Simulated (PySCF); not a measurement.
Match the calculated data to a structure.

All candidates are C2H15NOSi4.

| technique | computed result |
| --- | --- |
| NMR, other nuclei | isotropic shieldings of nuclei other than C and H, by class: 283 (1 N), 321 (1 O), 385 (1 Si), 394 (2 Si), 427 (1 Si) ppm [GIAO PBE0/pcSseg-1] |
| Rotational structure | rotational constants A, B, C: 1.770, 0.439, 0.403 GHz [GFN2-xTB] |
| 1H NMR | chemical shifts (computed TMS as zero) by class: 5.14 (2 H), 4.74 (6 H), 4.17 (2 H), 3.42 (3 H), 3.38 (2 H) ppm [GIAO PBE0/pcSseg-1] |
| 13C NMR | chemical shifts (computed TMS as zero) by class: 65.5 (1 C), 64.3 (1 C) ppm [GIAO PBE0/pcSseg-1] |
| Dipole | 1.81 D [PBE0/pcSseg-1] |

Electronic properties: PySCF, gas phase, density fitting. Levels stand in brackets. Isolated species at its GFN2-xTB geometry (one conformer only). NMR classes are plain means over equivalent atoms (diastereotopic ones count apart unless rotation or inversion swaps them), as if these changed places fast.

**Question.** Which candidate is it?
A. `C[SiH2][Si@H](O[SiH3])N(C)[SiH3]`
B. `CC[Si@H](O[SiH3])N([SiH3])[SiH3]`
C. `CC[SiH2]O[Si@@H](N)[SiH2][SiH3]`
D. `C[SiH2][SiH2][Si@](C)(O)[SiH2]N`
E. `COC[SiH2][SiH2]N([SiH3])[SiH3]`

**Answer.** E. It is `COC[SiH2][SiH2]N([SiH3])[SiH3]`. Numbering: `[CH3:1][O:2][CH2:3][SiH2:4][SiH2:5][N:6]([SiH3:7])[SiH3:8]`. Its formula, C2H15NOSi4, gives 0 degrees of unsaturation, so no ring and no π bond. 2 carbons fall into 2 classes; from least to most shielded: methoxy carbon [C1] (65.5 ppm), sp3 carbon bound to oxygen [C3] (64.3 ppm). Hydrogen classes from least to most shielded: 2 H on an SiH2 silicon, Si5 (5.14 ppm), 6 H on 2 SiH3 silicons, Si7/Si8 (4.74 ppm), 2 H on an SiH2 silicon, Si4 (4.17 ppm), 3 H on a methoxy carbon, C1 (3.42 ppm, a mean of values up to 0.6 ppm apart in this geometry), 2 H on an sp3 carbon bound to oxygen, C3 (3.38 ppm). The other shieldings belong to: 283 ppm, nitrogen bridging silicon atoms [N6]; 321 ppm, ether oxygen [O2]; 385 ppm, SiH2 silicon [Si5]; 394 ppm, SiH3 silicon [Si7/Si8]; 427 ppm, SiH2 silicon [Si4]. The optimised geometry has point group C1 and is an asymmetric top.

The others, at the same levels:
- `C[SiH2][Si@H](O[SiH3])N(C)[SiH3]` fails: its computed 13C shifts are 40.1 (1 C), -10.4 (1 C) ppm, 1H shifts are 5.30 (1 H), 5.14 (3 H), 4.73 (3 H), 4.02 (1 H), 3.82 (1 H), 3.04 (3 H), 0.05 (3 H) ppm and rotational constant A is 0.965 GHz (against 1.770 GHz).
- `CC[SiH2]O[Si@@H](N)[SiH2][SiH3]` fails: its computed 13C shifts are 13.0 (1 C), 11.2 (1 C) ppm, 1H shifts are 6.02 (1 H), 5.21 (1 H), 5.05 (1 H), 3.51 (3 H), 3.43 (1 H), 3.16 (1 H), 1.53 (3 H), 0.97 (1 H), 0.54 (2 H), 0.46 (1 H) ppm and rotational constant A is 1.360 GHz (against 1.770 GHz).
- `C[SiH2][SiH2][Si@](C)(O)[SiH2]N` fails: its computed 13C shifts are 6.0 (1 C), -7.9 (1 C) ppm, 1H shifts are 4.99 (1 H), 4.94 (1 H), 4.24 (1 H), 4.05 (1 H), 3.49 (1 H), 3.19 (1 H), 0.49 (3 H), 0.43 (3 H), 0.42 (1 H), -0.11 (2 H) ppm and rotational constant A is 1.169 GHz (against 1.770 GHz).
- `CC[Si@H](O[SiH3])N([SiH3])[SiH3]` fails: its computed 13C shifts are 10.8 (1 C), 7.3 (1 C) ppm, 1H shifts are 5.18 (3 H), 4.97 (1 H), 4.87 (6 H), 1.06 (1 H), 0.97 (3 H), 0.82 (1 H) ppm and rotational constant A is 0.966 GHz (against 1.770 GHz).

Each candidate is one conformer, not necessarily the lowest. Dipoles, sizes and rotational constants follow the conformer. The torsions of the flexible species, by atom-mapped SMILES:
- `[CH3:1][O:2][CH2:3][SiH2:4][SiH2:5][N:6]([SiH3:7])[SiH3:8]`: C1–O2–C3–Si4 174°, O2–C3–Si4–Si5 -34°, C3–Si4–Si5–N6 -164°, Si4–Si5–N6–Si7 120°
- `[CH3:1][SiH2:2][Si@H:3]([O:4][SiH3:5])[N:6]([CH3:7])[SiH3:8]`: C1–Si2–Si3–O4 161°, Si2–Si3–O4–Si5 -68°, Si2–Si3–N6–C7 -144°
- `[CH3:1][CH2:2][Si@H:3]([O:4][SiH3:5])[N:6]([SiH3:7])[SiH3:8]`: C1–C2–Si3–O4 178°, C2–Si3–O4–Si5 -160°, C2–Si3–N6–Si7 47°

The conformers of `CC[SiH2]O[Si@@H](N)[SiH2][SiH3]` and `C[SiH2][SiH2][Si@](C)(O)[SiH2]N` aren't listed.

Run times: 5 timed runs behind this (PBE0/pcSseg-1 NMR shielding; inputs of 23 atoms) needed 70 s to 3.4 min of wall time each (median 1.8 min), on one thread of various Arm Neoverse and Intel Xeon processors. The hosts were shared, so the times are rough.
